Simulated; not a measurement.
Reactions of CH5AlBFO (`C[BH][Al]([OH])[F]`).

Computed with an electronic-structure code on PBE0-D4/def2-TZVP structures; ΔE is electronic, products minus reactants. CCSD(T)/CBS adds triple-zeta CCSD(T) − MP2 to the extrapolated MP2 energy (def2 sets, frozen cores). This one scheme is used for every species. Functionals use def2-TZVPP. Elements past krypton have def2 core potentials. For Br, Ge, In outer-core shells are correlated without core-valence functions, which leaves a few kJ/mol of doubt a bond. Scalar relativity is left out up to krypton. One conformer a species, not always the lowest.

```csv
reaction,CCSD(T)/CBS(def2) (kJ/mol)
`C[BH][Al]([OH])[F]` + `S[S][GeH3]` → `CB[S][GeH3]` + `[OH][Al]([F])[SH]`,-274
`C[BH][Al]([OH])[F]` + `FBr` → `CBF` + `[OH][Al]([F])[Br]`,-581
`C[BH][Al]([OH])[F]` + `BCC(B)C` → `C[BH][Al]([CH3])[F]` + `BCC(B)O`,?
`C[BH][Al]([OH])[F]` + `CC(N)S` → `[OH][Al]([F])[SH]` + `CBC(C)N`,?
`C[BH][Al]([OH])[F]` + `C[N](C)[InH2]` → `C[BH][AlH][F]` + `C[N](C)[InH][OH]`,114
`C[BH][Al]([OH])[F]` + `C[SiH2][SiH2][AlH2]` → `CB[SiH2][SiH2][AlH2]` + `[CH3][Al]([OH])[F]`,-31
```

Task: Fill in the missing values. (An estimate is asked.)

Result: the program gave: `C[BH][Al]([OH])[F]` + `BCC(B)C` → `C[BH][Al]([CH3])[F]` + `BCC(B)O`: +208.5 kJ/mol; `C[BH][Al]([OH])[F]` + `CC(N)S` → `[OH][Al]([F])[SH]` + `CBC(C)N`: -178.4 kJ/mol.

Largest T1 diagnostic: 0.017, for `C[N](C)[InH2]`.

Wall-clock times of runs on species here: PBE0-D4/def2-TZVP vibrational analysis (13 runs), 7 s to 5.3 min each. They ran on 2 to 4 threads of various AMD EPYC, Arm Neoverse and Intel Xeon processors (where recorded), plus one NVIDIA H100 GPU for one of the runs. Some shared hosts and GPUs; development build.
